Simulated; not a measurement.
Reactions of C$_{3}$H$_{8}$SSi, SMILES `C1CSC[SiH2]1`.

Calculated with an electronic-structure code (gas phase, PBE0-D4/def2-TZVP geometries, no zero-point term in ΔE). CCSD(T)/CBS adds triple-zeta CCSD(T) − MP2 to the extrapolated MP2 energy (def2 sets, frozen cores). This one scheme is used for every species, atoms too. DFT in def2-TZVPP. No spin–orbit coupling; open shells (•) take unrestricted orbitals. Spin–orbit coupling would lower the free atoms: a little for C, S, Si. One conformer a species, not always the lowest.

```csv
reaction,PBE0-D4 (kcal/mol),MP2/CBS(def2) (kcal/mol),ωB97M-V (kcal/mol),CCSD(T)/CBS(def2) (kcal/mol)
`C1CSC[SiH2]1` → 3 C• + 8 H• + S• + Si•,1159.8,1165.0,1157.9,1152.8
`C1CSC[SiH2]1` → `C=C(C)S[SiH3]`,11.2,9.8,9.6,8.4
`C1CSC[SiH2]1` → `C[SiH2]CC=S`,14.3,13.2,12.3,11.5
`C1CSC[SiH2]1` → `C=CSC[SiH3]`,29.8,29.6,28.0,27.1
`C1CSC[SiH2]1` → `C[SiH2]C(C)=S`,15.4,13.9,13.2,12.0
`C1CSC[SiH2]1` → `C=CS[SiH2]C`,3.4,2.6,1.8,0.9
`C1CSC[SiH2]1` → `C=C([SiH3])SC`,28.1,27.4,26.4,25.3
`C1CSC[SiH2]1` → `C=CCS[SiH3]`,14.0,13.1,12.2,10.9
`C1CSC[SiH2]1` → `C=C[SiH](C)S`,-7.2,-8.8,-10.1,-10.9
```

Largest T1 diagnostic: 0.015, for `C[SiH2]CC=S`.

Wall times of runs on species here (13 atoms): PBE0-D4/def2-TZVPP single point (9 runs), 2.5 to 7 s each; CCSD(T)/def2-TZVPP single point (9 runs), 78 s to 6.8 min each. They ran on 4 threads of various Arm Neoverse and Intel Xeon processors. The hosts were shared, so the times are rough. The program was a development build.
